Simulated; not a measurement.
The numbers below are computed, except where a source is named.
Initial-state core-level shifts of neutral astatine when its valence configuration changes from [Hg] 6p5. Code: a radial shooting solver on a logarithmic mesh with Libxc functionals. Model: Dirac Kohn-Sham, BLYP, spin-unpolarised, spherical densities, finite nucleus; open shells fill j = l - 1/2 first; Fermi nuclear charge, rms radius 5.5391 fm. Shifts are changes of the shell-averaged eigenvalues in eV (positive: less bound); the change of the density at the nucleus, which sets a Mossbauer isomer shift, is in e/bohr^3, on a base of 3.505e+06.

valence                          2s       3d       4s       4d  density at nucleus
[Xe] 4f14 5d9 6s2 6p6        -6.996   -6.896   -6.693   -6.666              +128.2
[Xe] 4f14 5d10 6s1.5 6p5.5   -0.975   -0.977   -0.978   -0.975              -219.8
[Xe] 4f13 5d10 6s2 6p6      -24.426  -26.669  -23.057  -21.569              +440.2
[Xe] 4f14 5d10 6s1 6p6       -1.930   -1.934   -1.937   -1.931              -446.7

Cost: 5 timed runs behind this took 0.19 to 0.21 s of wall time each (median 0.2 s), on one thread (processor not recorded).
